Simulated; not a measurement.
A set of 12 reactions (redistribution), with CCSD(T)/CBS values in kJ/mol:

| reaction | ΔE |
| --- | --- |
| `N#[C][GaH2]` + `CC1BB1F` → `N#[C][GaH][F]` + `CC1BB1` | 55.0 |
| `[Cl][Zr]([Cl])([Br])[Br]` + `C=C(F)BC` → `[F][Zr]([Cl])([Cl])[Br]` + `C=C(Br)BC` | -41.8 |
| `N[SiH](Cl)BO` + `CO[SiH](N)O` → `N[Si@H](Cl)O[Si@@H](N)O` + `CBO` | -264.2 |
| `BBC[SiH3]` + `[CH3][SbH][OH]` → `[OH][SbH][SiH3]` + `BBCC` | 25.0 |
| `O[SiH2][GeH2][OH]` + `C[Si@H](O)O[Si@@H](O)F` → `C[SiH](O)[O][GeH2][OH]` + `O[SiH2][SiH](O)F` | 103.2 |
| `[CH3][AlH][S]C` + `[SiH3]/N=[CH]\[GeH3]` → `C[S][AlH][GeH3]` + `C/C=N\[SiH3]` | -35.1 |
| `NC#[C][GeH3]` + `[SiH3]O[SiH](Cl)Cl` → `Cl[SiH](Cl)[O][GeH3]` + `NC#C[SiH3]` | 39.6 |
| `BN(C)[SiH2][SiH3]` + `C[O][GeH]([F])[F]` → `[F][GeH]([F])[O][SiH3]` + `BN(C)[SiH2]C` | -199.8 |
| `CB([SiH3])Cl` + `C[BH][InH2]` → `CBB(C)[SiH3]` + `[Cl][InH2]` | -43.2 |
| `CCB(Cl)Br` + `[Cl][GeH2][Cl]` → `CCB(Cl)Cl` + `[Cl][GeH2][Br]` | -15.1 |
| `[F][Zn][O][SiH3]` + `[AlH2][SiH2][SiH3]` → `[F][ZnH]` + `[AlH2][SiH]([SiH3])O[SiH3]` | -36.6 |
| `[SiH]Br` + `[NH2][SnH2][OH]` → `N[SiH]` + `[OH][SnH2][Br]` | -103.7 |

Computed with an electronic-structure code on PBE0-D4/def2-TZVP structures; ΔE is electronic, products minus reactants. CCSD(T)/CBS adds triple-zeta CCSD(T) − MP2 to the extrapolated MP2 energy (def2 sets, frozen cores). This one scheme is used for every species. Double bonds are as drawn, so ΔE can hold a change between cis and trans. Functionals use def2-TZVPP. B3LYP here is the variant with VWN-RPA as its local correlation; programs differ in this. Elements past krypton have def2 core potentials. For Br, Ga, Ge, In, Sb, Sn, Zr outer-core shells are correlated without core-valence functions, which leaves a few kJ/mol of doubt a bond. Scalar relativity is left out up to krypton. One conformer a species, not always the lowest. Close contacts that the SMILES don't draw, and that count in the energies: H···B 1.47 Å in `CC1BB1`.

(1) Give the mean, mean absolute and largest difference (level minus CCSD(T)/CBS, kJ/mol) for: PBE-D4, B3LYP-D4, ωB97X-V, ωB97M-V, B2PLYP, r2SCAN, B3LYP, HF/def2-TZVPP, CCSD/def2-TZVPP, HF/def2-QZVPP, SCS-MP2/def2-QZVPP, HF/CBS(def2), MP2/CBS(def2), CCSD/CBS(def2). (Estimate.)

The largest T1 diagnostic in the set is 0.018, for `[F][ZnH]` (customary mark 0.02).

CCSD(T)/CBS is a level of theory with its own doubt, and the functionals carry their triple-zeta basis error, so these figures describe this set and don't rank the functionals.

Results:

(1) Computed: 
```tsv
level	mean	mean absolute	largest
PBE-D4	-0.3	9.8	31.3
B3LYP-D4	-1.7	6.5	-18.6
ωB97X-V	-2.3	5.6	9.9
ωB97M-V	-1.9	2.7	-13.9
B2PLYP	-0.8	2.6	6.0
r2SCAN	-2.2	4.7	-8.3
B3LYP	-0.3	6.5	13.3
HF/def2-TZVPP	-2.5	8.8	-15.6
CCSD/def2-TZVPP	0.4	1.2	3.6
HF/def2-QZVPP	-2.7	8.8	-18.4
SCS-MP2/def2-QZVPP	-1.0	3.3	-11.4
HF/CBS(def2)	-2.7	8.9	-18.7
MP2/CBS(def2)	-1.7	4.4	-14.0
CCSD/CBS(def2)	-0.6	1.5	-3.4
```

Wall-clock times of runs on species here (3 to 15 atoms): PBE-D4/def2-TZVPP single point (48 runs), 0.7 to 8.5 s each on 2 to 8 threads, plus one NVIDIA H100 GPU for 3 of the runs; B3LYP-D4/def2-TZVPP single point (48 runs), 1 to 10 s each on 2 to 8 threads, plus one NVIDIA H100 GPU for 3 of the runs; B97M-V/def2-TZVPP single point (42 runs), 1.9 to 16 s each on 2 to 8 threads; MP2/def2-QZVPP single point (41 runs), 5 to 86 s each on 2 to 8 threads, plus one NVIDIA H100 GPU for 3 of the runs; PBE0-D4/def2-TZVP relaxation (48 runs), 4 s to 4.2 min each on 2 to 8 threads, plus one NVIDIA H100 GPU for 3 of the runs; PBE0-D4/def2-TZVP vibrational analysis (41 runs), 5.5 s to 7.9 min each on 2 to 8 threads. They ran on various AMD EPYC, Arm Neoverse and Intel Xeon processors (where recorded). Some hosts and some GPUs were shared, and the program was a development build.
